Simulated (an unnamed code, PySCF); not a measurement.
Two conformers of C4H6S (SMILES C=CSC=C), B3LYP-D3(BJ)/def2-TZVP minima.
Conformer 1 (charge 0, multiplicity 1):
```xyz
11

C      2.2752    -0.3195    -0.0948
C      1.1054     0.0572     0.4094
S      0.1628     1.3871    -0.2410
C     -1.4858     0.8267    -0.0345
C     -1.9117    -0.4046     0.2326
H      2.8741    -1.0691     0.4057
H      2.6744     0.1134    -1.0030
H      0.7042    -0.3905     1.3121
H     -2.1890     1.6435    -0.1521
H     -2.9689    -0.5973     0.3552
H     -1.2406    -1.2469     0.3281
```
Conformer 2 (charge 0, multiplicity 1):
```xyz
11

C     -1.609     0.543     0.330
C     -1.396    -0.198    -0.753
S     -0.064    -1.255    -1.182
C      1.345    -0.812    -0.235
C      1.653     0.316     0.397
H     -2.535     1.096     0.422
H     -0.909     0.610     1.147
H     -2.150    -0.245    -1.533
H      2.054    -1.633    -0.251
H      0.999     1.174     0.427
H      2.611     0.405     0.891
```

No zero-point or thermal terms.

Frozen-core correlation. CBS: X⁻³ extrapolation of the correlation energy, Hartree–Fock from the larger set.

The values were computed with the unnamed code with Gaussian orbitals; PySCF for the dispersion terms.

PBE/def2-TZVPP gives 119.7 meV for the electronic energy of conformer 2 less that of conformer 1.

Problem. Predict the shift from PBE, with its sign, for: PBE-D3(BJ)/def2-TZVPP, r2SCAN/def2-TZVPP, PBE0/def2-TZVPP, wB97M-V/def2-TZVPP, B2PLYP/def2-TZVPP, MP2/CBS(cc-pV(T+d)Z, cc-pV(Q+d)Z), MP2/CBS(cc-pV(T+d)Z, cc-pV(Q+d)Z) + ΔCCSD(T)/cc-pV(T+d)Z.

Solution. PBE-D3(BJ)/def2-TZVPP -9.5; r2SCAN/def2-TZVPP 5.0; PBE0/def2-TZVPP 10.1; wB97M-V/def2-TZVPP 11.9; B2PLYP/def2-TZVPP 8.3; MP2/CBS(cc-pV(T+d)Z, cc-pV(Q+d)Z) 11.6; MP2/CBS(cc-pV(T+d)Z, cc-pV(Q+d)Z) + ΔCCSD(T)/cc-pV(T+d)Z 7.8 meV. 6 of 7 lie above PBE; the widest gap is to wB97M-V/def2-TZVPP.
